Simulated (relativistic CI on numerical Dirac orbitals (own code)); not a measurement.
Radial Dirac CI calculation of Lv⁺.

Command:

```sh
python run_levels.py task.json out
```

Input:

```
atom Lv  Z=116  charge=1  electrons=115
nucleus A=293  rms_radius_fm=6.1226
hamiltonian dirac-coulomb  breit=on  qed=on  c_scale=1
orbitals kli  potential=per-configuration
slater_scale 1
correlation none
mixing on
grid step=0.0125 r_max=49.23
scf mixing=0.4 start=green max_iterations=53 tolerance=2e-08 node_fill=0.05
configurations
  [Rn] 5f14 6d10 7s2 7p3
  [Rn] 5f14 6d10 7s2 7p2 7d
  [Rn] 5f14 6d10 7s2 7p2 8s
  [Rn] 5f14 6d10 7s2 7p 7d2
  [Rn] 5f14 6d10 7s 7p4
end
```

Output:

```
SCF 1: [Rn] 5f14 6d10 7s2 7p3
 iter      energy (Ha)   residual   last orbital (Ha)
    1    -52154.246327   3.33e+00     -0.79951
    2    -52198.062164   1.59e+00     -0.51794
    3    -52204.680342   6.20e-01     -0.48807
    4    -52205.942509   6.51e-02     -0.51182
    5    -52205.946689   2.67e-02     -0.50220
    6    -52205.955919   1.10e-02     -0.50099
    7    -52205.959263   2.54e-03     -0.50370
    8    -52205.958806   1.51e-04     -0.50308
    9    -52205.958828   1.53e-04     -0.50306
   10    -52205.958856   6.82e-07     -0.50311
   11    -52205.958856   9.98e-07     -0.50311
   12    -52205.958856   4.81e-09     -0.50311
SCF 2: [Rn] 5f14 6d10 7s2 7p2 7d
 iter      energy (Ha)   residual   last orbital (Ha)
    1    -52154.397209   3.33e+00     -0.29176
    2    -52197.671192   1.59e+00     -0.22388
    3    -52204.308388   6.21e-01     -0.21811
    4    -52205.566750   5.96e-02     -0.22318
    5    -52205.562492   5.02e-02     -0.21843
    6    -52205.579706   1.49e-02     -0.21942
    7    -52205.584205   4.08e-03     -0.22027
    8    -52205.583542   2.14e-04     -0.22005
    9    -52205.583525   3.21e-05     -0.22003
   10    -52205.583531   4.17e-06     -0.22003
   11    -52205.583531   4.63e-07     -0.22003
   12    -52205.583531   3.85e-08     -0.22003
   13    -52205.583531   1.49e-08     -0.22003
SCF 3: [Rn] 5f14 6d10 7s2 7p2 8s
 iter      energy (Ha)   residual   last orbital (Ha)
    1    -52154.548113   3.33e+00     -0.39866
    2    -52197.756736   1.59e+00     -0.32097
    3    -52204.416872   6.16e-01     -0.31118
      ... 21 steps not shown
SCF 5: [Rn] 5f14 6d10 7s 7p4
 iter      energy (Ha)   residual   last orbital (Ha)
    1    -52154.014711   3.33e+00     -0.79951
    2    -52197.429307   1.59e+00     -0.52266
    3    -52204.049850   6.22e-01     -0.49848
    4    -52205.311414   6.12e-02     -0.52592
    5    -52205.314545   2.51e-02     -0.51294
    6    -52205.325910   1.18e-02     -0.51408
    7    -52205.329366   2.65e-03     -0.51720
    8    -52205.328908   2.10e-04     -0.51649
    9    -52205.328940   1.60e-04     -0.51649
   10    -52205.328968   6.66e-07     -0.51654
   11    -52205.328968   5.19e-07     -0.51654
   12    -52205.328967   5.61e-09     -0.51654
orbital energies (Ha): 6s -7.2919  6p1/2 -5.6702  6p3/2 -3.3871  6d3/2 -1.4660  6d5/2 -1.2633  7s -1.1624  7p1/2 -0.7670  7p3/2 -0.5031
configuration averages (Ha): Dirac-Coulomb, Breit, QED
  7s2 7p3                     -52205.958856   92.090545   64.570535
  7s2 7p2 7d                  -52205.583531   92.089269   64.570381
  7s2 7p2 8s                  -52205.676339   92.089597   64.570843
  7s2 7p 7d2                  -52205.147866   92.087736   64.570147
  7s 7p4                      -52205.328967   92.089956   64.567588
levels: no., configuration, term, J, E (cm-1), weight
   1 7s2 7p3                2P*  3/2              0.0  0.45
   2 7s2 7p2 8s             4P   1/2          37267.7  0.51
   3 7s2 7p3                4S*  3/2          54375.9  0.53
   4 7s2 7p2 7d             2D   3/2          54923.3  0.38
   5 7s2 7p2 7d             2D   5/2          57619.7  0.30
   6 7s2 7p3                2D*  5/2          60566.3  1.00
   7 7s2 7p3                2P*  1/2          68389.6  0.99
   8 7s2 7p2 8s             4P   3/2          94185.5  0.89
   9 7s2 7p2 8s             2P   1/2          97720.1  0.63
  10 7s2 7p2 8s             2D   5/2          99406.5  0.60
  11 7s2 7p2 8s             2D   3/2         101966.8  0.55
  12 7s2 7p2 7d             2P   3/2         112942.8  0.49
  13 7s2 7p2 7d             4F   7/2         113553.4  0.51
  14 7s2 7p2 7d             4F   5/2         114063.7  0.59
lowest total energy -52049.582725 Ha
end: converged
```

Against the reference input this run has: end of the grid at 49.23 bohr. The reference run ends at -52049.582725 Ha with Breit and QED terms. The iteration limit was 53 against 150. The change (end of the grid at 49.23 bohr) leaves the energy and the levels as they were.

With so few configurations and no correlation, terms lie too far apart (by 10 to 50 % or more near neutrality), their order can be wrong, and levels of other configurations are missing.
